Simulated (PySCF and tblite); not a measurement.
Computed ¹H and ¹³C shifts (ppm) of 4 molecules with 6 carbons each, averaged over conformers at 298.15 K: GIAO WP04/pcSseg-1 (IEF-PCM, chloroform) on PBE0-D3(BJ)/def2-SVP geometries, unscaled, against TMS (¹H), TMS (¹³C) at the same level; H on other atoms than carbon is left out (PySCF, tblite).

P. ¹H: 7.69 (1H), 6.14 (1H), 4.30 (1H), 3.31 (3H), 2.53 (1H), 2.24 (1H) ¹³C: 211.4 (1C), 173.3 (1C), 141.3 (1C), 83.2 (1C), 59.6 (1C), 45.9 (1C)
Q. ¹H: 5.99 (1H), 2.20 (3H), 2.17 (3H), 2.03 (3H) ¹³C: 203.4 (1C), 172.9 (1C), 128.1 (1C), 34.5 (1C), 31.5 (1C), 26.3 (1C)
R. ¹H: 1.59 (2H), 1.58 (2H), 1.28 (1H), 1.04 (2H), 0.97 (1H), 0.27 (1H), 0.23 (1H) ¹³C: 32.8 (2C), 26.0 (1C), 20.6 (2C), 9.3 (1C)
S. ¹H: 3.94 (1H), 1.86 (2H), 1.63 (2H), 1.61 (2H), 1.31 (1H), 1.27 (2H), 1.23 (1H) ¹³C: 69.9 (1C), 41.3 (2C), 30.1 (2C), 29.2 (1C)

The molecules:
1. C6H8O2, SMILES CO[C@H]1C=CC(=O)C1
2. C₆H₁₀, SMILES C1C[C@@H]2C[C@@H]2C1
3. C₆H₁₀O, SMILES CC(=O)C=C(C)C
4. C₆H₁₁Br, SMILES BrC1CCCCC1

**Question.** Which spectrum belongs to which molecule?

**Answer.** P is 1; Q is 3; R is 2; S is 4.

Assigned:
1. [CH3:1][O:2][C@H:3]1[CH:4]=[CH:5][C:6](=[O:7])[CH2:8]1: ¹³C: 211.4 (C6), 173.3 (C4), 141.3 (C5), 83.2 (C3), 59.6 (C1), 45.9 (C8) ppm.
2. [CH2:1]1[CH2:2][C@H:3]2[CH2:4][C@H:5]2[CH2:6]1: ¹³C: 32.8 (C2/C6), 26.0 (C1), 20.6 (C3/C5), 9.3 (C4) ppm.
3. [CH3:1][C:2](=[O:3])[CH:4]=[C:5]([CH3:6])[CH3:7]: ¹³C: 203.4 (C2), 172.9 (C5), 128.1 (C4), 34.5 (C1), 31.5 (C6), 26.3 (C7) ppm.
4. [Br:1][CH:2]1[CH2:3][CH2:4][CH2:5][CH2:6][CH2:7]1: ¹³C: 69.9 (C2), 41.3 (C3/C7), 30.1 (C4/C6), 29.2 (C5) ppm.

Unscaled shifts at such levels can be off by 15 ppm or more for ¹³C and 0.8 ppm for ¹H. Spin–orbit effects are left out, so carbons that carry Br or I come out too high, by 10 ppm to tens of ppm.

For scale, the study of CO[C@H]1C=CC(=O)C1 took 5.2 min on 1 thread of Intel Xeon @ 2.70GHz, on a host shared with other jobs (rough), launched as `OMP_NUM_THREADS=1 python ens_run.py task.json out`.
